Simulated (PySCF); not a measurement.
Computed with PySCF with PBE-D3(BJ)/def2-TZVP // B3LYP-D3(BJ)/def2-TZVP. Isolated molecules, 0 K electronic values unless said otherwise. One relaxed conformer stands for a flexible species; it need not be the lowest. Excitations are Tamm–Dancoff values on a coarser integration grid. The basis has no diffuse functions, so Rydberg states are missing or too high.

Reference species (SMILES): `O=C[SiH]=[SiH2]` (O–C–Si–Si torsion 21°) (neutral, multiplicity 1).

```json
{
 "S1 oscillator strength": "0.004",
 "S1 excitation (TDA)": "2.37 eV"
}
```

Changed species: `O=[SiH]C=[SiH2]` (O–Si–C–Si torsion 0°).

Problem. Give the shifts of the S1 oscillator strength and S1 excitation (TDA).

Solution. the S1 oscillator strength is nearly the same; the S1 excitation (TDA) increases by 0.36 eV, to 2.73 eV.
